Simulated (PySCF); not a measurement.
Some computed properties have been withheld. Give your best values.

Compound: RuCp(CO)2(SeMe), C8H8O2RuSe (singlet state).
Bonds: Ru1–C2, Ru1–C3, Ru1–C4, Ru1–C5, Ru1–C6, Ru1–C12, Ru1–C14, Ru1–Se16, C2–C3, C2–C6, C3–C4, C4–C5, C5–C6, C12–O13, C14–O15, Se16–C17. Hydrogens: H7 on C2; H8 on C3; H9 on C4; H10 on C5; H11 on C6; H18, H19, H20 on C17.

```json
{"property": "point group", "level": "PBE0-D3(BJ)/def2-SVP", "value": "?"}
{"property": "rotational constants A, B, C", "level": "PBE0-D3(BJ)/def2-SVP", "value": "?"}
{"property": "dipole moment", "level": "PBE0/def2-SVPD", "value": "?"}
{"property": "HOMO energy", "level": "PBE0/def2-SVPD", "value": "-5.42 eV"}
{"property": "LUMO energy", "level": "PBE0/def2-SVPD", "value": "-1.25 eV"}
{"property": "lowest singlet excitation", "level": "TDDFT PBE0/def2-SVPD", "value": "2.72 eV (455 nm, f = 0.001)"}
{"property": "strongest line among the 10 lowest singlet transitions", "level": "TDDFT PBE0/def2-SVPD", "value": "?"}
{"property": "lowest triplet excitation (Tamm–Dancoff)", "level": "TDA PBE0/def2-SVPD", "value": "2.33 eV"}
{"property": "static isotropic polarisability", "level": "PBE0/def2-SVPD", "value": "155.8 au"}
{"property": "13C chemical shifts (computed TMS as zero) by class", "level": "GIAO B3LYP/pcSseg-1 (def2-TZVP on Ru)", "value": "224.5 (C12/C14), 93.1 (C2/C3/C4/C5/C6), 16.8 (C17) ppm"}
{"property": "1H chemical shifts (computed TMS as zero) by class", "level": "GIAO B3LYP/pcSseg-1 (def2-TZVP on Ru)", "value": "5.07 (H7/H8/H9/H10/H11), 1.48 (H18/H19/H20) ppm"}
```

Electronic properties: PySCF, gas phase, density fitting. Geometry: PBE0-D3(BJ)/def2-SVP; no solvent or vibrations. Atoms past krypton carry effective core potentials; spin–orbit coupling is left out. Atoms bound to Ru and Se lack the heavy atom's spin–orbit term in their shielding, so their NMR values are less reliable. NMR classes are plain means over equivalent atoms (diastereotopic ones count apart unless rotation or inversion swaps them), as if these changed places fast; in this geometry the members of some classes differ.

Problem. The dipole moment?

Solution. 4.72 D.

Problem. The strongest line among the 10 lowest singlet transitions?

Solution. S9 at 4.55 eV (272 nm, f = 0.041).

Problem. Give the rotational constants A, B, C.

Solution. 0.789, 0.538, 0.497 GHz.

Problem. The point group?

Solution. C1.

The polarisability is 23.09 Å³ as a volume (1 au = 0.148185 Å³). The dipole equals about 15.7 × 10⁻³⁰ C·m (1 D = 3.33564 × 10⁻³⁰ C·m). The principal polarisabilities are 139.8, 151.5 and 176.2 au; their mean is the isotropic value.

Wall times with 20 atoms in the input: B3LYP/pcSseg-1 Ru:def2-TZVP NMR shielding, 90 s; TDDFT PBE0/def2-SVPD, 2.8 min; PBE0-D3(BJ)/def2-SVP geometry optimisation, 12 min. They ran on 2 threads of Intel Xeon Platinum 8259CL. The times give a sense of scale, and aren't a controlled comparison. The hosts were shared with other jobs, which can slow a run.
